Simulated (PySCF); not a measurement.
**Dipole moment and polarisability of `C=C[SiH2]C(=O)O`**

Compound: C3H6O2Si.
Geometry (GFN2-xTB, Å), atoms numbered from 1 in this order:
```xyz
12
C3H6O2Si angstrom
C      2.4227   -0.1323   -0.7132
C      1.1831   -0.4898   -0.4103
Si    -0.1254    0.6636    0.2921
C     -1.7573   -0.3437    0.3673
O     -1.8896   -1.5289    0.1891
O     -2.7979    0.4442    0.6696
H      2.7702    0.8786   -0.5733
H      3.1466   -0.8258   -1.1132
H      0.8895   -1.5208   -0.5742
H     -0.3860    1.8361   -0.5468
H      0.1687    1.0881    1.6654
H     -3.6233   -0.0702    0.7216
```

Level: CAM-B3LYP/def2-SVPD (PySCF), static field, nuclei fixed, core orbitals frozen in the response. The polarisability tensor in these axes (au):

```
x   89.34  1.52 -9.41
y    1.52 67.73  3.25
z   -9.41  3.25 54.84
```

Question: What are the eigenvalues, a third of the trace, and Δα (Δα² = ½Σ(αi − αj)² over the three pairs)?

Answer: Principal values 51.67, 68.48 and 91.76 au; mean 70.64 au = 10.47 Å³ = 11.65 × 10⁻⁴⁰ C²·m²/J; Δα = 34.87 au (49 % of the mean).

Question: What is the dipole moment, and where does it point?

Answer: (0.51, 1.33, 0.03) D, 1.42 D in size, pointing from the negative to the positive side. Measured along this direction, the outermost atoms are O5 at the negative end and H7 at the positive end.

Question: What are the principal values of the traceless quadrupole moment, Θ = ½Σq(3rr − r²1), about the centre of nuclear charge?

Answer: -8.29, -3.28, 11.57 D·Å. The values depend on the origin, since the dipole doesn't vanish. The electronic extent ⟨r²⟩ about the same centre is 899 bohr², a root-mean-square distance of 2.16 Å for the 54 electrons.

Question: In TDDFT the mean static polarisability is Σ f/ω² over all singlet excitations (ω in hartree). How much of it do the 8 lowest give? Their energies (eV) and oscillator strengths: 5.09, 0.0023; 6.69, 0.0056; 6.84, 0.2072; 7.21, 0.0015; 7.35, 0.0917; 7.40, 0.0312; 7.76, 0.1678; 7.78, 0.0286.

Answer: They add up to 7.55 au, 10.7 % of the 70.64 au; the largest single term is 3.28 au, from the state at 6.84 eV. Terms in order: 0.07, 0.09, 3.28, 0.02, 1.26, 0.42, 2.06, 0.35 au. Higher excitations give the rest. The strengths listed sum to 0.536.

Question: Orientational against electronic polarisability at 500 K (dilute gas, rigid molecules)?

Answer: In Gaussian units μ²/3kT = 9.78 Å³ against 10.47 Å³, a ratio of 0.93; the Debye molar polarisation (4π/3)N_A(α + μ²/3kT) is 51.1 cm³/mol, leaving out the vibrational part.

The structure is a single GFN2-xTB conformer in the gas phase; no vibrational or solvent corrections.

Run time: the TDDFT CAM-B3LYP/def2-SVPD run behind this (12 atoms in its input) took 37 s of wall time on one thread of Intel Xeon Platinum 8259CL, with a peak memory of 0.75 GiB. The host was shared with other jobs.
